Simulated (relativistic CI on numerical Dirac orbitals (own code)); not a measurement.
**Crystal-field levels of Th3+, 5f**

Calculated by Dirac-Coulomb-Breit CI, KLI orbitals optimised for each configuration, model QED, valence Slater integrals scaled by 0.85, one configuration in a parametric crystal field (own radial code).

Field parameters in Wybourne normalisation; cubic f-shell fields have B⁴₄ = √(5/14) B⁴₀ and B⁶₄ = −√(7/2) B⁶₀. The field is a parameter set, without covalency.

S is read from ⟨S²⟩ = S(S + 1).

Levels (cm⁻¹, degeneracy): 0 (2), 1250 (4), 3799 (2), 5064 (4), 6133 (2).

Question: Which field gives this pattern?
A. Oh, B40 = 5360, B60 = 1250 cm⁻¹
B. Oh, B40 = 3900, B60 = 370 cm⁻¹
C. Oh, B40 = -6780, B60 = -1610 cm⁻¹

Answer: A. Oh, B40 = 5360, B60 = 1250 cm⁻¹, ground level with S = 0.50.
